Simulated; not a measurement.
Reactions of CH₅Cl₂NSi (`N[SiH](Cl)CCl`).

Isolated molecules relaxed with PBE0-D4/def2-TZVP; ΔE leaves out vibrations. CCSD(T)/CBS is the MP2 limit (def2-TZVPP, def2-QZVPP) plus CCSD(T) − MP2 in def2-TZVPP, frozen cores. This one scheme is used for every species. Functionals use def2-TZVPP. For Br outer-core shells are correlated without core-valence functions, which leaves a few kJ/mol of doubt a bond. Scalar relativity is left out up to krypton. One conformer a species, not always the lowest.

| reaction | B2PLYP (kJ/mol) | PBE0-D4 (kJ/mol) | ωB97M-V (kJ/mol) | CCSD(T)/CBS(def2) (kJ/mol) |
| --- | --- | --- | --- | --- |
| `N[SiH](Cl)CCl` + `N[SiH](Cl)Cl` → `N[SiH](Cl)[Si](N)(Cl)Cl` + `CCl` | 1 | -12 | 4 | 0 |
| `N[SiH](Cl)CCl` + CH₃OH → `CO[SiH](N)Cl` + `CCl` | -117 | -105 | -111 | -111 |
| `N[SiH](Cl)CCl` + H₂O → `N[SiH](O)Cl` + `CCl` | -119 | -105 | -111 | -108 |
| `N[SiH](Cl)CCl` + HBr → `N[SiH](Cl)Br` + `CCl` | -99 | -97 | -95 | -97 |
| `N[SiH](Cl)CCl` + HCl → `N[SiH](Cl)Cl` + `CCl` | -106 | -101 | -101 | -100 |

Largest T1 diagnostic: 0.010, for `CO[SiH](N)Cl`.

Wall-clock times of runs on species here: PBE0-D4/def2-TZVP vibrational analysis (10 runs), 0.8 s to 2.7 min each. They ran on 2 to 4 threads of various AMD EPYC and Arm Neoverse processors (where recorded). Some shared hosts; development build.
